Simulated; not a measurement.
The numbers below are computed, except where a source is named.
Charge is removed step by step from the 6s1/2 level of Lr+, starting from [Rn] 5f14 7s2. Code: a radial shooting solver on a logarithmic mesh with Libxc functionals. Model: Dirac Kohn-Sham, LDA (Slater exchange, Perdew-Wang correlation), spin-unpolarised, spherical densities, finite nucleus; Fermi nuclear charge, rms radius 5.95 fm (estimated from 0.836 A^(1/3) + 0.57 fm).

removed (e)  E - E(0) (eV)  eigenvalue (eV)  E minus straight line (eV)
0                    0.000          -78.462                       0.000
0.1                  7.915          -79.845                      -0.640
0.2                 15.970          -81.242                      -1.142
0.3                 24.164          -82.652                      -1.503
0.4                 32.500          -84.074                      -1.722
0.5                 40.979          -85.508                      -1.799
0.6                 49.602          -86.954                      -1.731
0.7                 58.370          -88.410                      -1.519
0.8                 67.285          -89.878                      -1.160
0.9                 76.346          -91.356                      -0.654
1                   85.556          -92.844                       0.000

Removing the whole electron costs 85.556 eV by Delta-SCF, against 78.462 eV from minus the eigenvalue at the starting occupation. Slater's transition state (half an electron removed) gives 85.508 eV. Integrating minus the eigenvalue over the occupation (Janak's theorem) gives 85.556 eV. The mean slope of the eigenvalue, de/dn, is 14.4 eV per electron.

Timing: 11 timed runs behind this took 0.25 to 0.26 s of wall time each (median 0.26 s), on one thread (processor not recorded).
